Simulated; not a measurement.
Spin states of W(O)F3 ([O]=[W]([F])([F])[F]). Each multiplicity (2, 4) was relaxed separately from this start (or a copy with other small noise):

```xyz
5

W      0.1753     0.1376     0.0667
O      1.2864     0.7773    -0.9438
F      0.9816    -1.4047     0.7541
F     -1.3249    -0.9908    -0.0618
F     -1.1183     1.4806     0.1848
```

Charge 0. Energies are electronic, without zero-point terms. Only these multiplicities were tried. The multiplicity alone is fixed; the spatial state is the one that the search reached.

Task: What spin state does PBE0/def2-TZVP with def2 ECPs (unrestricted) prefer here?

Result: Doublet < quartet. The doublet lies lowest; the quartet follows 82.5 kcal/mol above it.

```
state    ΔE (kcal/mol)  <S²>  point group                                                                      bonding  Hessian
-------  -------------  ----  -----------  ---------------------------------------------------------------------------  -------
doublet            0.0  0.75           Cs             same bonds, four-coordinate with largest angles of 134° and 130°  minimum
quartet           82.5  3.76           Cs  same bonds, four-coordinate with largest angles of 151° and 141°, trans F/F  minimum
```

- doublet: distances W1–O2 1.688 Å, W1–F3 1.845 Å, W1–F4 1.872 Å, W1–F5 1.845 Å; angles at W1 96, 96, 103, 103, 130, 134°.
- quartet: distances W1–O2 1.895 Å, W1–F3 1.881 Å, W1–F4 1.834 Å, W1–F5 1.881 Å; angles at W1 81, 81, 104, 104, 141, 151°.

Spin–orbit coupling is left out, which matters for heavy atoms.
